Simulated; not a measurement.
Molecule: CH2N, net charge 0, doublet state. 
Structure (B3LYP-D3(BJ)/def2-TZVP minimum search):
SMILES: [N][CH2]
```xyz
4

C     -0.0120     0.0143    -0.5005
N      0.0177    -0.0210     0.7362
H      0.8654     0.3150    -1.0886
H     -0.9171    -0.2537    -1.0620
```
Charge 0, spin multiplicity 2.

Property: vertical ionisation energy (to the singlet state of charge +1; each state is the SCF solution reached for its spin; the UHF <S^2> is 0.93 for the doublet (pure: 0.75); for the singlet the Hartree-Fock reference is unstable and T1 is 0.039), in eV. Frozen core in correlated methods unless marked; unrestricted references for open shells; no spin-orbit coupling. No relativistic terms. CBS marks a two-point X^-3 extrapolation of the correlation energy; Hartree-Fock from the larger set.

CCSD(T)/CBS(def2-TZVPPD,def2-QZVPPD) gives 10.58 eV.

Problem. Another calculation gave 10.77 eV. Which level was it?
A) wB97M-V/def2-TZVPD
B) r2SCAN/def2-TZVPD
C) wB97X-V/def2-TZVPD

Solution. B, r2SCAN/def2-TZVPD. The others give 10.61 (wB97X-V), 10.48 (wB97M-V) eV.
